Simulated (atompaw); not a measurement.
**PBE PAW (atompaw) dataset for iron, scalar-relativistic all-electron reference.**

* Element: Fe (Z = 26)
* Generator: atompaw 4.2.0.5
* Type: PAW
* Functional: PBE
* Relativity: scalar-relativistic
* Frozen core: [Ne] 3s2
* Valence charge: 14
* Reference configuration: 3p6 3d6 4s1 4p0 (charge +1)
* Partial waves: 4s (bound): rc 2.35 bohr; 4s channel at -0.25 Ry: rc 2.35 bohr; 3p (bound): rc 1.00 bohr; 4p (bound, empty): rc 1.30 bohr; 3d (bound): rc 1.60 bohr; 3d channel at 0.8 Ry: rc 1.60 bohr
* Local potential: vpsmatchnc scheme with l = 3 at 0 Ry, radius 1.55 bohr
* Core correction: smooth core density matched at 2.30 bohr
* Augmentation charge: besselshape compensation charge, radius 2.30 bohr; PAW radius 2.35 bohr; waves and projectors: custom rrkj gramschmidtortho

All-electron outer shells of the reference configuration (PBE, scalar-relativistic, ld1.x):

```
shell  level (eV)  outermost node (bohr)  outermost maximum (bohr)
   3s     -102.54                   0.33                      0.70
   3p      -68.58                   0.30                      0.72
   3d      -15.96                      –                      0.71
   4s      -12.33                   1.00                      2.29
   4p       -7.34                   1.09                      2.83
```

Problem. Does the generator finish with these settings?

Solution. Yes, a potential is produced.

Problem. Estimate the cutoffs (Ry, on a coarse ladder) from which the occupation-weighted sum of valence levels, in a spherical-Bessel basis at the reference potential, stays within 10 and 1 mRy of its value at 400 Ry.

Solution. 80 Ry and 160 Ry.

Problem. What does a ghost test show?

Solution. Ghost state, extra bound levels that the all-electron valence spectrum of the same l lacks: s at -484.6 eV. A true bound ghost makes a file unfit for plane-wave use.

Problem. Is the overlap operator S = 1 + Σ q|β⟩⟨β| positive definite (Bessel basis up to 400 Ry)?

Solution. Yes: its lowest eigenvalue is 0.11 (s channel).

Problem. Which valence shell sets the plane-wave cutoff?

Solution. 3p: its level needs 90 Ry to come within 1 mRy, against 40 Ry for 3d.

Cost: the atompaw run behind this needed 3.3 s (wall time) on one thread (processor not recorded).
